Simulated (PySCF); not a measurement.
The aim was a calculation of F$_{3}$OTa, triplet, geometry from GFN2-xTB (such geometries of metal compounds can be far from the true shape) (the multiplicity is a formal guess) (core potentials on Ta) with PySCF with SVWN5/def2-SV(P).

The PySCF input:
```python
from pyscf import gto, scf, dft

mol = gto.Mole()
mol.atom = '''
Ta   -0.01066251    0.04207787   -0.01079469
O     1.56869310    0.76107597   -0.45743268
F     1.16433961   -1.36758425
F    -1.40073755   -1.15354263    0.07044527
F    -1.07151112    1.50331666    0.03116803
'''
mol.basis = 'def2-sv(p)'
mol.ecp = {'Ta': 'def2-sv(p)'}
mol.spin = 2
mol.verbose = 3
mol.build()

mf = dft.UKS(mol)
mf.xc = 'lda,vwn'
mf.kernel()
```

What the program printed (banner, timings and long lists left out):

```
Traceback (most recent call last):
  File "input.py", line 15, in <module>
  File "site-packages/pyscf/gto/mole.py", line 2558, in build
  File "site-packages/pyscf/gto/mole.py", line 394, in format_atom
  File "site-packages/pyscf/gto/mole.py", line 394, in <listcomp>
  File "site-packages/pyscf/gto/mole.py", line 372, in str2atm
ValueError: Coordinates error in F     1.16433961   -1.36758425
```

Task: Find the mistake and give the fix.

Result: The z coordinate of atom 3 was lost. The run stops with an error: `ValueError: Coordinates error in F     1.16433961   -1.36758425`. Mend: give three coordinates.
```diff
-F     1.16433961   -1.36758425
+    F     1.16433961   -1.36758425    0.39255051
```
The mended run converges to -429.02652 Eh.
